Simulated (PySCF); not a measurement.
Input for PySCF:
```python
from pyscf import gto, scf, solvent

mol = gto.Mole()
mol.atom = '''
    C     0.000000    0.000000    0.000000
'''
mol.basis = '6-31g*'
mol.charge = -1
mol.spin = 3
mol.verbose = 4
mol.build()

mf = scf.UHF(mol)
mf = mf.PCM()
mf.with_solvent.method = 'IEF-PCM'
mf.with_solvent.eps = 2.3741
mf.with_solvent.r_probe = 0.5
mf.kernel()
```

Task: Predict the number of basis functions from HF/6-31G*, IEF-PCM(toluene) (PySCF).

Result: 14

Task: Estimate the <S^2> that HF/6-31G*, IEF-PCM(toluene) returns for this input.

Result: 3.752

Task: Estimate the total energy that HF/6-31G*, IEF-PCM(toluene) returns for this input.

Result: -37.7210 Eh

Task: What HOMO energy does HF/6-31G*, IEF-PCM(toluene) give?

Result: -3.80 eV

These values belong to the state on which the SCF converged, which isn't shown to be the lowest.
